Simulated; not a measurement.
All-electron atom: the chromium ion Cr4+ in [Ar] 3d2.

Method: Dirac Kohn-Sham, PBE, spin-unpolarised, spherical densities, point nucleus; open shells fill j = l - 1/2 first; computed with a radial shooting solver on a logarithmic mesh with Libxc functionals.

Energy parts (eV):
part                      energy
total                 -28484.828
kinetic                28824.446
electron-nucleus      -66810.933
Hartree                10777.964
exchange-correlation   -1276.305

Orbitals (lengths in bohr, moments of r in powers of bohr):
| orbital | occ. | eigenvalue (eV) | <r> | <r^4> | <r^2> | <1/r> | small-component weight |
|---|---|---|---|---|---|---|---|
| 1s1/2 | 2 | -5941.041 | 0.06356 | 0.00007594 | 0.005432 | 23.88 | 7.42e-03 |
| 2s1/2 | 2 | -729.9678 | 0.2929 | 0.01803 | 0.1014 | 5.068 | 1.33e-03 |
| 2p1/2 | 2 | -629.1510 | 0.2579 | 0.01378 | 0.08198 | 5.006 | 1.31e-03 |
| 2p3/2 | 4 | -620.5125 | 0.2608 | 0.01430 | 0.08367 | 4.930 | 1.29e-03 |
| 3s1/2 | 2 | -132.7422 | 0.8753 | 1.223 | 0.8798 | 1.615 | 2.97e-04 |
| 3p1/2 | 2 | -104.1839 | 0.9122 | 1.580 | 0.9716 | 1.504 | 2.66e-04 |
| 3p3/2 | 4 | -103.0636 | 0.9195 | 1.630 | 0.9870 | 1.488 | 2.63e-04 |
| 3d3/2 | 2 | -58.0520 | 1.020 | 3.297 | 1.274 | 1.238 | 1.89e-04 |
| 3d5/2 | 0 | -57.9255 | 1.022 | 3.324 | 1.279 | 1.235 | 1.88e-04 |

The highest occupied level is 3d3/2 at -58.052 eV. For comparison, the ionisation energy in NIST's Atomic Spectra Database is 69.46 eV (semi-empirical). In exact Kohn-Sham theory the highest level is minus the ionisation energy, but local and semilocal functionals leave it too shallow, through self-interaction and a potential that decays too fast; potentials with the right tail come closer. Summed over all electrons, <r^2> = 10.91 bohr^2, which gives a Langevin (diamagnetic) susceptibility term of -8.64 x 10^-6 cm^3/mol. The density falls to 0.001 e/bohr^3 at r = 2.54 bohr.

Beside tabulated values, note that spin-unpolarised runs miss the spin-polarisation part of the exchange energy of open shells.

Timing: the calculation behind this took 0.11 s on one thread (processor not recorded).
